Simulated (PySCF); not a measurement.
This PySCF input asks for the NMR shieldings of SMILES CCOC[C@H]1OCC(=O)[SiH2]1, C6H12O3Si; the geometry comes from GFN2-xTB.

```python
import basis_set_exchange as bse
import numpy as np
from pyscf import gto, dft
from pyscf.prop import nmr

atoms = """
C     3.364318   -0.255600   -0.789023
C     2.490111   -0.293554    0.453173
O     1.152525   -0.514846    0.054796
C     0.221635   -0.552244    1.112568
C    -1.134450   -0.538154    0.434531
O    -2.095141    0.133412    1.247183
C    -3.232261    0.477500    0.496488
C    -2.846117    1.023658   -0.872859
O    -3.616243    1.610214   -1.590152
Si   -0.998137    0.517384   -1.157710
H     3.292609   -1.200321   -1.320117
H     4.399289   -0.079902   -0.509713
H     3.030357    0.538345   -1.450857
H     2.814330   -1.101570    1.125729
H     2.561008    0.656674    1.004713
H     0.310356    0.342146    1.744440
H     0.386279   -1.437427    1.741718
H    -1.478134   -1.566204    0.248342
H    -3.801756    1.204768    1.078251
H    -3.868777   -0.407399    0.321686
H    -0.783568   -0.250961   -2.374168
H    -0.178645    1.713465   -0.999868
"""
names = dict.fromkeys(["C", "O", "Si", "H"], "pcSseg-1")
basis = {el: gto.basis.parse(bse.get_basis(n, elements=[el], fmt="nwchem")) for el, n in names.items()}
mol = gto.M(atom=atoms, basis=basis, charge=0, verbose=0)
mf = dft.RKS(mol, xc="PBE0")
mf.grids.level = 2
mf.grids.alignment = dft.numint.BLKSIZE   # the property module wants whole blocks of grid points
mf.conv_tol = 1e-9
mf.kernel()

calc = nmr.RKS(mf)   # GIAO
C = mf.mo_coeff
Co = C[:, mf.mo_occ > 0]
resp = mf.gen_response(singlet=True, hermi=2)
def vind(x):   # induced exchange potential for any number of trial vectors
    d = np.einsum("pi,xij,qj->xpq", C, 2 * x.reshape(-1, C.shape[1], Co.shape[1]), Co, optimize=True)
    return np.einsum("xpq,pi,qj->xij", resp(d - d.transpose(0, 2, 1)), C, Co, optimize=True).ravel()
mo1, _ = nmr.rhf.solve_mo1(calc, with_cphf=vind)
sigma = calc.kernel(mo1)
for i, s in enumerate(sigma):   # ppm
    print("%2d %-2s %9.2f" % (i, mol.atom_pure_symbol(i), np.trace(s) / 3))
```

**Question.** What does it print?

**Answer.** 
```
 0 C     169.25
 1 C     116.44
 2 O     274.82
 3 C     111.05
 4 C     107.28
 5 O     296.47
 6 C     100.98
 7 C     -71.34
 8 O    -513.93
 9 Si    423.25
10 H      30.29
11 H      30.67
12 H      30.30
13 H      27.92
14 H      28.06
15 H      28.11
16 H      27.29
17 H      27.01
18 H      27.61
19 H      27.98
20 H      27.86
21 H      27.83
```

These numbers come from an equivalent density-fitted implementation of the same equations, which agrees with the script to about 0.01 ppm for H and up to a few tenths of a ppm for heavy atoms, so last digits may differ.

**Question.** Turn these shieldings into chemical shifts. References, each an isolated molecule treated in the same way: $^{13}$C (186.93 ppm) and $^{29}$Si (349.16 ppm) and $^{1}$H (31.72 ppm) against TMS; $^{17}$O (336.08 ppm) vs H2O.

**Answer.** Averaging equivalent atoms: C 7: 258.3; C 6: 85.9; C 4: 79.6; C 3: 75.9; C 1: 70.5; C 0: 17.7; O 8: 850.0; O 2: 61.3; O 5: 39.6; Si 9: -74.1; H 17: 4.71; H 16: 4.43; H 18: 4.10; H 21: 3.89; H 20: 3.86; H 13: 3.80; H 19: 3.73; H 14: 3.66; H 15: 3.61; H 10/11/12: 1.30 ppm. Unscaled 17O shifts of doubly bonded oxygen tend to come out too high, by tens of ppm or more. Experimental scales use liquid or dissolved standards, which lie at an offset from isolated H2O (liquid H2O: subtract about 36 ppm).

Size and cost of the density-fitted run: 237 basis functions, 100 s wall time on 1 thread of an Arm Neoverse N1, shared host; peak memory 1.1 GiB.
